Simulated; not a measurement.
The input:
Input:
```yaml
crystal:
  periodic: [false, false, false]
  atoms:
    - {symbol: C, position_ang: [-0.00000000, -0.00000000, -1.10631145]}
    - {symbol: S, position_ang: [0.00000000, 0.00000000, 0.41486679]}
basis:
  gaussian:
    orbitals: def2-TZVP
hamiltonian:
  xc: r2scan
```

Problem. What does this run give for the total energy, number of basis functions?

Solution. 
- total energy = -11869.2135 eV
- number of basis functions = 68
